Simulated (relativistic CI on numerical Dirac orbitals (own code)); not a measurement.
Radial Dirac CI calculation of Fe.

Command:

```sh
python run_levels.py task.json out
```

Input:

```
atom Fe  Z=26  charge=0  electrons=26
nucleus A=56  rms_radius_fm=3.7377
hamiltonian dirac-coulomb  breit=on  qed=on  c_scale=10
orbitals kli  potential=per-configuration
slater_scale 1
correlation none
mixing on
grid step=0.04 r_max=149
scf mixing=0.4 start=green max_iterations=30 tolerance=2e-08 node_fill=0.05
configurations
  [Ar] 3d6 4s2
  [Ar] 3d7 4s
  [Ar] 3d8
end
```

Output:

```
SCF 1: [Ar] 3d6 4s2
 iter      energy (Ha)   residual   last orbital (Ha)
    1     -1261.816063   4.76e-01     -0.33562
    2     -1262.288714   1.77e-01     -0.27534
    3     -1262.343352   9.28e-02     -0.26922
    4     -1262.359630   6.25e-03     -0.25880
    5     -1262.360057   2.24e-03     -0.25863
    6     -1262.359839   1.20e-03     -0.25844
    7     -1262.359925   1.54e-04     -0.25869
    8     -1262.359920   6.00e-05     -0.25867
    9     -1262.359919   2.90e-07     -0.25866
   10     -1262.359919   1.02e-07     -0.25866
   11     -1262.359919   2.68e-09     -0.25866
SCF 2: [Ar] 3d7 4s
 iter      energy (Ha)   residual   last orbital (Ha)
    1     -1261.361241   6.42e-01     -0.33562
    2     -1262.221230   2.07e-01     -0.24816
    3     -1262.317621   1.28e-01     -0.27973
    4     -1262.337250   7.76e-02     -0.26614
    5     -1262.345005   1.15e-02     -0.24037
    6     -1262.345555   1.32e-02     -0.23582
    7     -1262.345210   3.70e-03     -0.22850
    8     -1262.345230   2.58e-03     -0.22652
    9     -1262.345238   1.65e-03     -0.22502
   10     -1262.345220   4.85e-04     -0.22364
   11     -1262.345215   8.47e-06     -0.22301
   12     -1262.345215   2.59e-07     -0.22301
   13     -1262.345215   9.33e-08     -0.22301
   14     -1262.345215   5.41e-09     -0.22301
SCF 3: [Ar] 3d8
 iter      energy (Ha)   residual   last orbital (Ha)
    1     -1260.514109   7.99e-01     -0.64812
    2     -1261.746644   3.36e-01     -0.14807
    3     -1262.131422   1.77e-01     -0.30101
    4     -1262.199998   2.86e-02     -0.21870
    5     -1262.207066   1.54e-02     -0.22389
    6     -1262.206349   5.76e-03     -0.21764
    7     -1262.206785   5.15e-04     -0.21933
    8     -1262.206784   5.85e-04     -0.21934
    9     -1262.206832   1.34e-04     -0.21958
   10     -1262.206824   5.34e-06     -0.21953
   11     -1262.206824   1.12e-06     -0.21953
   12     -1262.206824   2.45e-08     -0.21953
   13     -1262.206824   9.07e-09     -0.21953
orbital energies (Ha): 2p1/2 -25.6722  2p3/2 -25.6677  3s -3.4925  3p1/2 -2.3012  3p3/2 -2.3007  3d3/2 -0.3827  3d5/2 -0.3827  4s -0.2587
configuration averages (Ha): Dirac-Coulomb, Breit, QED
  3d6 4s2                      -1262.359919    0.004630    0.248349
  3d7 4s                       -1262.345215    0.004626    0.248207
  3d8                          -1262.206824    0.004622    0.248103
levels: no., configuration, term, J, E (cm-1), weight
   1 3d6 4s2                5D   4                0.0  1.00
   2 3d6 4s2                5D   3                4.2  1.00
   3 3d6 4s2                5D   2                7.3  1.00
   4 3d6 4s2                5D   1                9.4  1.00
   5 3d6 4s2                5D   0               10.4  1.00
   6 3d7 4s                 5F   5            13390.0  1.00
   7 3d7 4s                 5F   4            13394.6  1.00
   8 3d7 4s                 5F   3            13398.4  1.00
   9 3d7 4s                 5F   2            13401.1  1.00
  10 3d7 4s                 5F   1            13402.9  1.00
  11 3d6 4s2                3H   6            20974.0  1.00
  12 3d6 4s2                3H   5            20976.7  1.00
  13 3d6 4s2                3H   4            20978.9  1.00
  14 3d7 4s                 3F   4            21124.4  0.85
lowest total energy -1262.254507 Ha
end: converged
```

Against the reference input this run has: speed of light × 10, iteration limit 30, grid step 0.04. The reference run ends at -1270.742199 Ha with Breit and QED terms. With a changed speed of light or nuclear radius the levels are not those of the real ion, and the QED model is not rescaled.

With so few configurations and no correlation, terms lie too far apart (by 10 to 50 % or more near neutrality), their order can be wrong, and levels of other configurations are missing. Terms and fine structure of an open d or f shell near neutrality can be off by tens of per cent either way.
